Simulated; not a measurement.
Program: an electronic-structure code. Geometries: PBE0-D4/def2-TZVP. ΔE: electronic, gas phase. CCSD(T)/CBS is the MP2 limit (def2-TZVPP, def2-QZVPP) plus CCSD(T) − MP2 in def2-TZVPP, frozen cores. Functionals use def2-TZVPP. B3LYP here is the variant with VWN-RPA as its local correlation; programs differ in this. Each species was taken in one conformer, which may not be the lowest.

Consider the redistribution: `[AlH2][SiH]([SiH3])Cl` + `C[SiH](N)Cl` → `N[SiH]([SiH3])Cl` + `C[SiH]([AlH2])Cl`.

`[AlH2][SiH]([SiH3])Cl`:

Cartesian coordinates in Å:
```
Al 2.149 0.686 -0.319
Si 0.262 -0.862 -0.043
Si -1.773 0.218 0.387
Cl 0.002 -2.014 -1.760
H 2.851 0.863 -1.728
H 2.625 1.534 0.938
H 0.502 -1.818 1.078
H -2.888 -0.760 0.482
H -2.067 1.186 -0.704
H -1.664 0.968 1.669
```

`C[SiH](N)Cl`:

Cartesian coordinates in Å:
```
C 1.408 0.004 -0.060
Si -0.361 -0.510 0.138
N -1.391 0.684 -0.513
Cl -0.664 -0.865 2.166
H 2.076 -0.745 0.369
H 1.652 0.131 -1.117
H 1.594 0.950 0.455
H -0.693 -1.790 -0.528
H -1.249 1.654 -0.278
H -2.372 0.486 -0.633
```

`N[SiH]([SiH3])Cl`:

```xyz
10

N     0.186    0.106   -1.774
Si   -0.688   -0.312   -0.370
Si    0.662    0.006    1.510
Cl   -2.404    0.826   -0.049
H     0.705    0.968   -1.816
H    -0.159   -0.155   -2.685
H    -1.174   -1.700   -0.556
H    -0.134   -0.180    2.750
H     1.203    1.393    1.483
H     1.801   -0.951    1.508
```

`C[SiH]([AlH2])Cl`:

Cartesian coordinates in Å:
```
C -0.931 0.398 1.270
Si 0.146 -0.696 0.197
Al 0.854 0.320 -1.935
Cl 1.837 -1.205 1.300
H -0.420 1.328 1.525
H -1.857 0.645 0.743
H -1.188 -0.118 2.198
H -0.579 -1.981 -0.035
H 2.388 0.546 -2.270
H -0.251 0.764 -2.991
```

Q: Is it downhill or uphill in electronic energy at CCSD(T)/CBS, and by how much? (Estimate.)

A: the program gave: Uphill: ΔE = +0.20 eV.

Q: What do these levels give: B3LYP-D4, BHLYP-D4, CAM-B3LYP-D4, B3LYP, CCSD(T)/def2-SVP, MP2/def2-TZVPP? (Best estimate.)

A: Computed: B3LYP-D4 0.19, BHLYP-D4 0.19, CAM-B3LYP-D4 0.18, B3LYP 0.18, CCSD(T)/def2-SVP 0.20, MP2/def2-TZVPP 0.20 eV.

Largest T1 diagnostic among the species: 0.012.

Leaving LDA and LC-ωPBE aside and taking each functional with its dispersion term where it has one, the values, not all of them listed here, spread over 0.06 eV, from BLYP-D4 to B97M-V.

Wall times of runs on species here (10 atoms): BLYP-D4/def2-TZVPP single point (4 runs), 2.2 to 3.9 s each on 2 threads; LC-wPBE/def2-TZVPP single point (2 runs), 4.4 to 5.5 s each on 2 threads; BHLYP-D4/def2-TZVPP single point (4 runs), 3.4 to 7 s each on 2 threads; B97M-V/def2-TZVPP single point (4 runs), 8 to 21 s each on 2 threads; PBE0-D4/def2-TZVP relaxation (4 runs), 21 s to 3.1 min each on 2 threads, plus one NVIDIA H100 GPU for one of the runs; CCSD(T)/def2-TZVPP single point (4 runs), 6 s to 8.1 min each on 2 threads, plus one NVIDIA H100 GPU for one of the runs. They ran on AMD EPYC 7R13 or Arm Neoverse V1 (where recorded). Some hosts and some GPUs were shared with other jobs. The program was a development build.
